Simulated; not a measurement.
Values are calculated unless marked as measured or tabulated.
Coulomb parameter of the 5f shell of the mendelevium ion Md3+ in the model configuration [Rn] 5f11 7s1, as a second difference U = [E(n + 0.5) + E(n - 0.5) - 2 E(n)] / (0.5)^2 with all orbitals relaxed. "Bare": the charge of the atom changes with n. "Screened": the 7s shell takes up the change at fixed total charge, which measures U(5f,5f) + U(7s,7s) - 2 U(5f,7s). Code: a radial shooting solver on a logarithmic mesh with Libxc functionals. Model: Dirac Kohn-Sham, LDA (Slater exchange, Perdew-Wang correlation), spin-unpolarised, spherical densities, point nucleus; open shells are shared between the two j in proportion to 2j + 1.

start: configuration [Rn] 5f11 7s1; E - E(n) (eV) 0.000
bare +0.5: configuration [Rn] 5f11.5 7s1; E - E(n) (eV) -19.254
bare -0.5: configuration [Rn] 5f10.5 7s1; E - E(n) (eV) 23.443
screened +0.5: configuration [Rn] 5f11.5 7s0.5; E - E(n) (eV) -7.026
screened -0.5: configuration [Rn] 5f10.5 7s1.5; E - E(n) (eV) 8.294

U(bare) = 16.758 eV, U(screened by 7s) = 5.072 eV.

Run times: 5 timed runs behind this needed 0.21 to 0.24 s of wall time each (median 0.21 s), on one thread (processor not recorded).
